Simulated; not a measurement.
The numbers below are computed, except where a source is named.
The rutherfordium ion Rf3+, 101 electrons, occupied as [Rn] 5f14 7s1.

Code: a radial shooting solver on a logarithmic mesh with Libxc functionals. Model: scalar-relativistic Kohn-Sham, PBE, spin-unpolarised, spherical densities, finite nucleus; Fermi nuclear charge, rms radius 5.95 fm (estimated from 0.836 A^(1/3) + 0.57 fm).

Energy parts (eV):
| part | energy |
|---|---|
| total | -1046530.71 |
| kinetic | 1308894.91 |
| electron-nucleus | -2718253.54 |
| Hartree | 378930.88 |
| exchange-correlation | -16102.95 |

Orbitals (lengths in bohr, moments of r in powers of bohr):
| orbital | occ. | eigenvalue (eV) | <r> |
|---|---|---|---|
| 1s | 2 | -157673.9 | 0.01124 |
| 2s | 2 | -31007.72 | 0.04712 |
| 2p | 6 | -24440.64 | 0.04576 |
| 3s | 2 | -8146.611 | 0.1222 |
| 3p | 6 | -6371.826 | 0.1295 |
| 3d | 10 | -5117.875 | 0.1187 |
| 4s | 2 | -2240.663 | 0.2615 |
| 4p | 6 | -1664.161 | 0.2875 |
| 4d | 10 | -1186.172 | 0.2969 |
| 4f | 14 | -715.4905 | 0.2850 |
| 5s | 2 | -552.0960 | 0.5253 |
| 5p | 6 | -364.9662 | 0.5998 |
| 5d | 10 | -198.0167 | 0.6882 |
| 6s | 2 | -105.6524 | 1.138 |
| 6p | 6 | -61.3916 | 1.433 |
| 5f | 14 | -45.9580 | 0.9331 |
| 7s | 1 | -27.9897 | 2.705 |

The highest occupied level is 7s at -27.990 eV. The electron density at the nucleus is 1.951e+07 e/bohr^3 (large components only). For comparison, the ionisation energy in NIST's Atomic Spectra Database is 31.87 eV (theoretical). In exact Kohn-Sham theory the highest level is minus the ionisation energy, but local and semilocal functionals leave it too shallow, through self-interaction and a potential that decays too fast; potentials with the right tail come closer.

Beside tabulated values, note that spin-unpolarised runs miss the spin-polarisation part of the exchange energy of open shells, and scalar-relativistic runs lack spin-orbit coupling.

The calculation behind this took 0.24 s (wall time) on one thread of Arm Neoverse N1. The host was shared with other jobs, which can slow a run.
